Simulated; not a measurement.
Shift of the 1s eigenvalue on ionisation to the NIST ground configuration of the next ion, ion minus parent (eV) across the periodic table, ions of charge +2 in their NIST ground configurations, period by period with the f blocks last; some elements are not shown. All-electron calculation, scalar-relativistic Kohn-Sham, r2SCAN, spin-unpolarised, spherical densities, finite nucleus; meta-GGA in the generalised Kohn-Sham scheme; Fermi nuclear charge, rms radius of each element as measured or else 0.836 A^(1/3) + 0.57 fm. Program: a radial shooting solver on a logarithmic mesh with Libxc functionals.

Be -52.36  B -20.06  C -23.34  N -26.72  O -28.94  F -31.08  Ne -33.17
Mg -37.22  Al -14.24  Si -15.76  P -15.54  S -16.69  Cl -17.83  Ar -18.97
K -20.09  Ca -21.20  Sc -16.84  Ti -17.28  V -17.80  Cr -18.35  Mn -18.92  Fe -19.49  Co -20.06  Ni -20.63  Cu -21.19  Zn -21.75  Ga -13.40  Ge -14.37  As -13.42  Se -14.12  Br -14.81  Kr -15.50
Rb -16.17  Sr -16.84  Zr -13.13  Nb -13.65  Mo -14.19  Tc -14.73  Ru -15.27  Rh -15.81  Pd -16.35  Ag -16.88  Cd -17.41  In -11.62  Sn -12.24  Sb -11.27  Te -11.75  I -12.23  Xe -12.71
Cs -13.18  Ba -13.65  Lu -9.24  Hf -12.29  Ta -12.68  W -13.08  Re -13.48  Os -13.88  Ir -14.29  Pt -14.69  Au -15.09  Hg -15.49  Tl -11.51  Pb -12.02  Bi -10.57  Po -10.95  At -11.33  Rn -11.70
Fr -12.07  Ra -12.43  Lr -9.27  Rf -9.72  Db -9.63  Sg -9.84  Bh -10.06  Hs -12.71
La -10.65  Ce -17.13  Pr -17.20  Nd -17.33  Pm -17.48  Sm -17.64  Eu -17.81  Gd -11.30  Tb -18.14  Dy -18.30  Ho -18.46  Er -18.62  Tm -18.77  Yb -18.91
Ac -7.67  Th -9.35  Pa -9.44  U -13.72  Np -14.06  Pu -14.39  Am -14.72  Cm -15.04  Bk -15.36  Cf -15.67  Es -15.97  Fm -16.26  Md -16.55  No -16.83

Timing: 206 timed runs behind this took 0.03 to 5.2 s of wall time each (median 0.14 s), on one thread (processor not recorded).
